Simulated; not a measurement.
The nuclear charge of the nobelium ion No2+ is varied continuously with 100 electrons held in [Rn] 5f14. Calculated with a radial shooting solver on a logarithmic mesh with Libxc functionals: scalar-relativistic Kohn-Sham, SCAN, spin-polarised, spherical densities, finite nucleus; meta-GGA in the generalised Kohn-Sham scheme; Fermi nuclear charge, rms radius 5.9 fm (estimated from 0.836 A^(1/3) + 0.57 fm). By the Hellmann-Feynman theorem dE/dZ = E(electron-nucleus)/Z, the electronic potential at the nucleus (averaged over a nucleus of fixed radius). The scalar-relativistic energy here is not variational (the density holds large components alone), so the two differ by a part that grows with Z.

| Z | E (hartree) | E(electron-nucleus)/Z (hartree) | HOMO | e(HOMO) (eV) | <r> HOMO (bohr) |
|---|---|---|---|---|---|
| 101 | -35613.3816 | -909.830 | 5f | -6.975 | 1.138 |
| 101.5 | -36077.7011 | -918.101 | 5f | -13.631 | 1.086 |
| 102 | -36546.3257 | -926.424 | 5f | -21.068 | 1.045 |
| 102.5 | -37019.2863 | -934.806 | 5f | -29.138 | 1.011 |
| 103 | -37496.6167 | -943.252 | 5f | -37.765 | 0.9805 |

The central difference of E at Z = 102 is -941.585 hartree, to compare with the third column; the second derivative is -17.3 hartree.

Cost: 5 timed runs behind this needed 0.3 to 0.31 s of wall time each (median 0.31 s), on one thread (processor not recorded).
